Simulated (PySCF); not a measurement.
The aim was a calculation of C3H10BO3 (SMILES COB(OC)[OH+]C), charge +1, singlet, geometry from GFN2-xTB with PySCF with CCSD/STO-3G.

The PySCF input:
```python
from pyscf import gto, scf, cc

mol = gto.M(
    atom='''
C     0.29637389    4.78905075   -0.65735735
O    -1.01494195    2.48934554   -0.18176272
B    -0.23590940    0.15119789    0.00104613
O    -1.51651336   -1.93779072    0.34150632
C    -4.20064027   -2.19944492    0.50729250
O     2.60844392   -0.37748317   -0.25672073
C     3.60089201   -2.88940404    0.17626589
H     1.59607769    4.58875923   -2.24436352
H     1.31325878    5.38890782    1.03444676
H    -1.13147641    6.19822172   -1.11690276
H    -5.13114857   -0.36798414    0.42020566
H    -4.62308544   -3.13451671    2.29183603
H    -4.81436953   -3.38605267   -1.05919935
H     3.68250911    0.88886829    0.52220125
H     5.50172233   -2.97333870   -0.60757076
H     3.61805556   -3.34529353    2.18368508
H     2.37234031   -4.20734447   -0.81095777
''',
    basis='sto-3g',
    charge=1,
    spin=0,
    verbose=4,
)

mf = scf.RHF(mol)
mf.kernel()

mycc = cc.CCSD(mf)
mycc.kernel()
print('E(CCSD) = %.10f' % mycc.e_tot)
```

It wrote (shortened):

```
cycle = 9  E_corr(CCSD) = -1.24728093557404  dE = -0.0505960239  norm(t1,t2) = 0.367391
cycle = 10  E_corr(CCSD) = -1.28759185270119  dE = -0.0403109171  norm(t1,t2) = 0.470128
cycle = 11  E_corr(CCSD) = -1.3181920837912  dE = -0.0306002311  norm(t1,t2) = 0.173368
cycle = 12  E_corr(CCSD) = -1.35644412226711  dE = -0.0382520385  norm(t1,t2) = 0.307255
cycle = 13  E_corr(CCSD) = -1.39165619244673  dE = -0.0352120702  norm(t1,t2) = 0.325413
cycle = 14  E_corr(CCSD) = -1.41740102059671  dE = -0.0257448281  norm(t1,t2) = 0.218732
cycle = 15  E_corr(CCSD) = -1.39973428660668  dE = 0.017666734  norm(t1,t2) = 0.211839
cycle = 16  E_corr(CCSD) = -1.40183700130108  dE = -0.00210271469  norm(t1,t2) = 0.257219
cycle = 17  E_corr(CCSD) = -1.49330774192777  dE = -0.0914707406  norm(t1,t2) = 0.223223
cycle = 18  E_corr(CCSD) = -1.45921068035856  dE = 0.0340970616  norm(t1,t2) = 0.327233
cycle = 19  E_corr(CCSD) = -1.42580672075096  dE = 0.0334039596  norm(t1,t2) = 0.343401
cycle = 20  E_corr(CCSD) = -1.41267729185268  dE = 0.0131294289  norm(t1,t2) = 0.447148
cycle = 21  E_corr(CCSD) = -1.36946009374146  dE = 0.0432171981  norm(t1,t2) = 0.309941
cycle = 22  E_corr(CCSD) = -1.24550875056305  dE = 0.123951343  norm(t1,t2) = 0.314285
cycle = 23  E_corr(CCSD) = -1.27376090359494  dE = -0.028252153  norm(t1,t2) = 0.393058
cycle = 24  E_corr(CCSD) = -1.25387749897988  dE = 0.0198834046  norm(t1,t2) = 0.254928
cycle = 25  E_corr(CCSD) = -1.20323913070004  dE = 0.0506383683  norm(t1,t2) = 0.264664
cycle = 26  E_corr(CCSD) = -1.18206556878771  dE = 0.0211735619  norm(t1,t2) = 0.340651
cycle = 27  E_corr(CCSD) = -1.23544981187513  dE = -0.0533842431  norm(t1,t2) = 0.403864
cycle = 28  E_corr(CCSD) = -1.26325632829094  dE = -0.0278065164  norm(t1,t2) = 0.185853
cycle = 29  E_corr(CCSD) = -1.27116826445935  dE = -0.00791193617  norm(t1,t2) = 0.145464
cycle = 30  E_corr(CCSD) = -1.29063828582826  dE = -0.0194700214  norm(t1,t2) = 0.185156
cycle = 31  E_corr(CCSD) = -1.30035413049574  dE = -0.00971584467  norm(t1,t2) = 0.155149
cycle = 32  E_corr(CCSD) = -1.32148552617334  dE = -0.0211313957  norm(t1,t2) = 0.161211
cycle = 33  E_corr(CCSD) = -1.33010228029814  dE = -0.00861675412  norm(t1,t2) = 0.163499
cycle = 34  E_corr(CCSD) = -1.33741551930576  dE = -0.00731323901  norm(t1,t2) = 0.185748
cycle = 35  E_corr(CCSD) = -1.34344643304582  dE = -0.00603091374  norm(t1,t2) = 0.179669
cycle = 36  E_corr(CCSD) = -1.28688169083557  dE = 0.0565647422  norm(t1,t2) = 0.187859
cycle = 37  E_corr(CCSD) = -1.24575288226002  dE = 0.0411288086  norm(t1,t2) = 0.21967
cycle = 38  E_corr(CCSD) = -1.22460568170477  dE = 0.0211472006  norm(t1,t2) = 0.294453
cycle = 39  E_corr(CCSD) = -1.31798283160031  dE = -0.0933771499  norm(t1,t2) = 0.33026
cycle = 40  E_corr(CCSD) = -1.34026717025202  dE = -0.0222843387  norm(t1,t2) = 0.347723
cycle = 41  E_corr(CCSD) = -1.37410405707678  dE = -0.0338368868  norm(t1,t2) = 0.29199
cycle = 42  E_corr(CCSD) = -1.37564737435302  dE = -0.00154331728  norm(t1,t2) = 0.311742
cycle = 43  E_corr(CCSD) = -1.39543651936214  dE = -0.019789145  norm(t1,t2) = 0.316391
cycle = 44  E_corr(CCSD) = -1.38620961163191  dE = 0.00922690773  norm(t1,t2) = 0.450587
cycle = 45  E_corr(CCSD) = -1.3571870046031  dE = 0.029022607  norm(t1,t2) = 0.56252
cycle = 46  E_corr(CCSD) = -1.33752731173755  dE = 0.0196596929  norm(t1,t2) = 0.22066
cycle = 47  E_corr(CCSD) = -1.3379931179556  dE = -0.000465806218  norm(t1,t2) = 0.42597
cycle = 48  E_corr(CCSD) = -1.33436029658496  dE = 0.00363282137  norm(t1,t2) = 0.395855
cycle = 49  E_corr(CCSD) = -1.39528581334285  dE = -0.0609255168  norm(t1,t2) = 0.263813
cycle = 50  E_corr(CCSD) = -1.3989519325126  dE = -0.00366611917  norm(t1,t2) = 0.319373
CCSD not converged
E(CCSD) = -361.6902650216741  E_corr = -1.398951932512602
E(CCSD) = -361.6902650217
```

Problem. Diagnose this run.

Solution. Coordinates in bohr were typed where the program reads ångström. The run doesn't converge: `CCSD not converged`. Mend: convert the coordinates to ångström or declare the unit.
```diff
     atom='''
-C     0.29637389    4.78905075   -0.65735735
-O    -1.01494195    2.48934554   -0.18176272
-B    -0.23590940    0.15119789    0.00104613
-O    -1.51651336   -1.93779072    0.34150632
-C    -4.20064027   -2.19944492    0.50729250
-O     2.60844392   -0.37748317   -0.25672073
-C     3.60089201   -2.88940404    0.17626589
-H     1.59607769    4.58875923   -2.24436352
-H     1.31325878    5.38890782    1.03444676
-H    -1.13147641    6.19822172   -1.11690276
-H    -5.13114857   -0.36798414    0.42020566
-H    -4.62308544   -3.13451671    2.29183603
-H    -4.81436953   -3.38605267   -1.05919935
-H     3.68250911    0.88886829    0.52220125
-H     5.50172233   -2.97333870   -0.60757076
-H     3.61805556   -3.34529353    2.18368508
-H     2.37234031   -4.20734447   -0.81095777
+C     0.156834    2.534257   -0.347859
+O    -0.537084    1.317305   -0.096185
+B    -0.124838    0.080010    0.000554
+O    -0.802504   -1.025435    0.180717
+C    -2.222883   -1.163896    0.268448
+O     1.380329   -0.199755   -0.135851
+C     1.905510   -1.529007    0.093276
+H     0.844608    2.428267   -1.187666
+H     0.694947    2.851687    0.547406
+H    -0.598752    3.279958   -0.591039
+H    -2.715287   -0.194729    0.222363
+H    -2.446431   -1.658715    1.212787
+H    -2.547655   -1.791822   -0.560504
+H     1.948700    0.470369    0.276337
+H     2.911386   -1.573423   -0.321513
+H     1.914593   -1.770253    1.155556
+H     1.255388   -2.226431   -0.429140
 ''',
```
The mended run converges to -364.33245 Eh.
